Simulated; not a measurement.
Reactions of `O[SiH](O)C[SiH](O)F`.

Isolated molecules relaxed with PBE0-D4/def2-TZVP; ΔE leaves out vibrations. CCSD(T)/CBS adds triple-zeta CCSD(T) − MP2 to the extrapolated MP2 energy (def2 sets, frozen cores). This one scheme is used for every species. DFT in def2-TZVPP. One conformer a species, not always the lowest.

```csv
reaction,PBE-D4 (kcal/mol),CCSD/CBS(def2) (kcal/mol),HF/CBS(def2) (kcal/mol),CCSD(T)/CBS(def2) (kcal/mol)
`O[SiH](O)C[SiH](O)F` + `C[SiH2]Cl` → `O[SiH](O)C[SiH2]Cl` + `C[SiH](O)F`,3.8,3.2,2.5,3.4
`O[SiH](O)C[SiH](O)F` + H₂O → `O[SiH](O)O` + `C[SiH](O)F`,-17.0,-20.6,-28.2,-19.4
`O[SiH](O)C[SiH](O)F` + `C[SiH](O)O` → `C[SiH](O)O[SiH](O)O` + `C[SiH](O)F`,-21.9,-26.8,-33.3,-25.7
`O[SiH](O)C[SiH](O)F` + `NBS` → `O[SiH](F)NBS` + `C[SiH](O)O`,-5.1,-8.4,-12.9,-7.6
`O[SiH](O)C[SiH](O)F` + H₂S → `O[SiH](F)S` + `C[SiH](O)O`,-7.0,-7.0,-10.1,-6.6
`O[SiH](O)C[SiH](O)F` + `N[SiH](O)Cl` → `O[SiH](O)N[SiH](O)Cl` + `C[SiH](O)F`,-10.2,-12.6,-16.0,-12.1
`O[SiH](O)C[SiH](O)F` + `BO` → `BO[SiH](O)F` + `C[SiH](O)O`,-12.8,-18.4,-26.0,-17.1
`O[SiH](O)C[SiH](O)F` + `O[SiH](F)F` → `O[SiH](O)O[SiH](F)F` + `C[SiH](O)F`,-20.5,-25.6,-33.1,-24.3
`O[SiH](O)C[SiH](O)F` + `N[Si](O)(F)F` → `O[SiH](F)N[Si](O)(F)F` + `C[SiH](O)O`,-9.0,-11.7,-15.9,-11.0
`O[SiH](O)C[SiH](O)F` + `N[SiH](Cl)Cl` → `O[SiH](O)N[SiH](Cl)Cl` + `C[SiH](O)F`,-8.3,-11.5,-15.3,-10.9
```

Largest T1 diagnostic: 0.014, for `BO`.

Wall times of runs on species here (3 to 15 atoms): PBE-D4/def2-TZVPP single point (22 runs), 0.2 to 4.9 s each on 2 to 4 threads, plus one NVIDIA H100 GPU for 7 of the runs; PBE0-D4/def2-TZVP vibrational analysis (16 runs), 0.8 s to 3 min each on 2 to 4 threads, plus one NVIDIA H100 GPU for one of the runs. They ran on various AMD EPYC and Arm Neoverse processors (where recorded). Some hosts and some GPUs were shared with other jobs. The program was a development build.
